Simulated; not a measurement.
A set of 12 reactions (ligand exchange), with CCSD(T)/CBS values in kJ/mol:

```csv
reaction,ΔE
`O=CC[SiH3]` + `N=CS` → `[SiH3]/N=C\S` + `CC=O`,-42.9
`F[CH](S)[AlH][SiH3]` + `O[SiH2][AlH2]` → `[AlH2][SiH2][O][AlH][SiH3]` + `FCS`,-210.2
`F[C](=[Se])[InH2]` + CH₃NH₂ → `C[NH][InH2]` + `FC=[Se]`,-12.3
`[SiH3][Zn][Cl]` + H₂S → `[SH][Zn][Cl]` + SiH₄,-58.5
`C[SiH](N)Cl` + `N[SiH2]N` → `N[SiH2]N[SiH](N)Cl` + CH₄,-81.1
`B[SiH2]OBF` + `CC[SeH]` → `CC[Se]BF` + `B[SiH2]O`,74.1
`[NH2][SbH2]` + H₂Te → `[SbH2][TeH]` + NH₃,-108.9
`B[SiH](F)Cl` + CH₃SH → `CS[SiH](F)Cl` + BH₃,-85.9
`[SiH3][AlH][S][SiH3]` + HBr → `[SiH3]Br` + `[SiH3][AlH][SH]`,-29.2
`[AlH2][SiH]1C[SiH2]N1` + `C=C[SiH2]S` → `C=C[SiH2][S][AlH2]` + `C1[SiH2]N[SiH2]1`,-139.7
`O=C([SeH])O[SiH3]` + `OPO` → `OP(O)[SeH]` + `O=CO[SiH3]`,-52.6
`BC([SiH3])[SiH2]Cl` + `[CH3][Mg][OH]` → `[CH3][Mg][O][SiH3]` + `BC[SiH2]Cl`,-107.0
```

Calculated with an electronic-structure code (gas phase, PBE0-D4/def2-TZVP geometries, no zero-point term in ΔE). CCSD(T)/CBS adds triple-zeta CCSD(T) − MP2 to the extrapolated MP2 energy (def2 sets, frozen cores). This one scheme is used for every species. DFT in def2-TZVPP. B3LYP here is the variant with VWN-RPA as its local correlation; programs differ in this. Elements past krypton have def2 core potentials. For Br, In, Mg, Sb, Se, Te outer-core shells are correlated without core-valence functions, which leaves a few kJ/mol of doubt a bond. Scalar relativity is left out up to krypton. Each species was taken in one conformer, which may not be the lowest. Close contacts that the SMILES don't draw, and that count in the energies: Al···S 2.55 Å in `F[CH](S)[AlH][SiH3]`; H···Al 1.82 Å in `[AlH2][SiH2][O][AlH][SiH3]`.

Question: Give the mean, mean absolute and largest difference (level minus CCSD(T)/CBS, kJ/mol) for: PBE-D4, ωB97M-V, PBE, PBE0, B3LYP, HF/def2-TZVPP, MP2/def2-TZVPP, SCS-MP2/def2-TZVPP, CCSD/def2-TZVPP, CCSD(T)/def2-TZVPP, MP2/def2-QZVPP, HF/CBS(def2), MP2/CBS(def2), CCSD/CBS(def2). (Estimate.)

Answer: the program gave:
```json
{"level": "PBE-D4", "mean": "4.7", "mean absolute": "6.9", "largest": "16.5"}
{"level": "ωB97M-V", "mean": "1.8", "mean absolute": "2.9", "largest": "7.2"}
{"level": "PBE", "mean": "6.0", "mean absolute": "7.9", "largest": "18.6"}
{"level": "PBE0", "mean": "3.9", "mean absolute": "4.9", "largest": "12.0"}
{"level": "B3LYP", "mean": "3.4", "mean absolute": "8.9", "largest": "20.2"}
{"level": "HF/def2-TZVPP", "mean": "0.1", "mean absolute": "11.8", "largest": "-32.7"}
{"level": "MP2/def2-TZVPP", "mean": "-1.9", "mean absolute": "4.0", "largest": "-8.5"}
{"level": "SCS-MP2/def2-TZVPP", "mean": "-0.4", "mean absolute": "4.6", "largest": "9.2"}
{"level": "CCSD/def2-TZVPP", "mean": "2.9", "mean absolute": "4.6", "largest": "11.6"}
{"level": "CCSD(T)/def2-TZVPP", "mean": "2.6", "mean absolute": "3.3", "largest": "11.3"}
{"level": "MP2/def2-QZVPP", "mean": "-3.5", "mean absolute": "4.3", "largest": "-10.6"}
{"level": "HF/CBS(def2)", "mean": "-0.5", "mean absolute": "12.4", "largest": "-35.0"}
{"level": "MP2/CBS(def2)", "mean": "-4.5", "mean absolute": "4.9", "largest": "-12.1"}
{"level": "CCSD/CBS(def2)", "mean": "0.3", "mean absolute": "2.0", "largest": "-4.5"}
```

The largest T1 diagnostic in the set is 0.018, for `F[C](=[Se])[InH2]` (customary mark 0.02).

CCSD(T)/CBS is a level of theory with its own doubt, and the functionals carry their triple-zeta basis error, so these figures describe this set and don't rank the functionals.

Wall times of runs on species here (2 to 14 atoms): PBE-D4/def2-TZVPP single point (48 runs), 0.2 to 4.7 s each on 2 to 4 threads, plus one NVIDIA H100 GPU for one of the runs; B97M-V/def2-TZVPP single point (41 runs), 0.55 to 17 s each on 2 to 4 threads; wB97M-V/def2-TZVPP single point (48 runs), 0.7 to 22 s each on 2 to 4 threads, plus one NVIDIA H100 GPU for one of the runs; PBE0-D4/def2-TZVP relaxation (48 runs), 0.6 s to 2.7 min each on 2 to 4 threads, plus one NVIDIA H100 GPU for 2 of the runs; MP2/def2-QZVPP single point (33 runs), 3.4 to 42 s each on 2 to 4 threads, plus one NVIDIA H100 GPU for one of the runs; PBE0-D4/def2-TZVP vibrational analysis (41 runs), 1.5 s to 5 min each on 2 to 4 threads, plus one NVIDIA H100 GPU for one of the runs. They ran on various AMD EPYC, Arm Neoverse and Intel Xeon processors (where recorded). Some hosts and some GPUs were shared, and the program was a development build.
